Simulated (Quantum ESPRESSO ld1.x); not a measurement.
Task: Species: the fermium ion Fm68+. Configuration: [Ar] 3d10 4s2 4p2 (the NIST ground configuration). Method: Dirac Kohn-Sham, PBEsol, spin-unpolarised, spherical densities, point nucleus; open shells are shared between the two j in proportion to 2j + 1; computed with ld1.x of Quantum ESPRESSO 7.5. Some entries of the table are withheld. Estimate them.

orbital      occ.  eigenvalue (eV)  r(max) (bohr)
1s1/2           2          -147032         0.0069
2s1/2           2         -31934.6          0.042
2p1/2           2              (1)          0.030
2p3/2           4              (2)          0.040
3s1/2           2         -11333.5          0.119
3p1/2           2              (3)            (4)
3p3/2           4              (5)            (6)
3d3/2           4         -8928.00          0.099
3d5/2           6         -8646.09          0.103
4s1/2           2              (7)          0.251
4p1/2    0.666667         -5401.31            (8)
4p3/2     1.33333         -4892.28            (9)

Result: 
(1) 2p1/2 eigenvalue (eV): -31026.7
(2) 2p3/2 eigenvalue (eV): -25148.4
(3) 3p1/2 eigenvalue (eV): -10939.5
(4) 3p1/2 r(max) (bohr): 0.110
(5) 3p3/2 eigenvalue (eV): -9497.49
(6) 3p3/2 r(max) (bohr): 0.128
(7) 4s1/2 eigenvalue (eV): -5575.61
(8) 4p1/2 r(max) (bohr): 0.245
(9) 4p3/2 r(max) (bohr): 0.274

Time and hardware: the calculation behind this needed 0.6 s on one thread (processor not recorded).
